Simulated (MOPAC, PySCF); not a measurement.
Stepwise substitution at one centre (In SiH3-N(CH3)2). All species are isolated molecules in the gas phase. One relaxed conformer stands for each flexible species; it need not be the lowest. Strings in code marks are SMILES.

Quantity: redistribution energy (mixed species minus the weighted end members), in kJ/mol. Semi-empirical values (MOPAC) are differences of heats of formation.

Level 1: B3LYP/6-31G* (LANL2DZ on In) // B3LYP-D3(BJ)/def2-SVP (PySCF)
Level 2: PBE/6-31G* (LANL2DZ on In) // B3LYP-D3(BJ)/def2-SVP (PySCF)
Level 3: PM3 // B3LYP-D3(BJ)/def2-SVP (MOPAC)
Level 4: PM7 // B3LYP-D3(BJ)/def2-SVP (MOPAC)

```
species                                                                                                         level 2  level 3  level 4
--------------------------------------------------------------------------------------------------------------  -------  -------  -------
2 of 3 SiH3 replaced by N(CH3)2: `C[N](C)[In]([SiH3])[N](C)C` (C–N–In–Si torsion 13°, Si–In–N–C torsion -166°)   -20.35   -17.61    38.06
1 of 3 SiH3 replaced by N(CH3)2: `C[N](C)[In]([SiH3])[SiH3]` (C–N–In–Si torsion 1°)                              -27.15   -28.17     54.1
```

Question: What does level 1 give for each?

Answer: 
- 2 of 3 SiH3 replaced by N(CH3)2: `C[N](C)[In]([SiH3])[N](C)C` (C–N–In–Si torsion 13°, Si–In–N–C torsion -166°): -17.18
- 1 of 3 SiH3 replaced by N(CH3)2: `C[N](C)[In]([SiH3])[SiH3]` (C–N–In–Si torsion 1°): -21.58
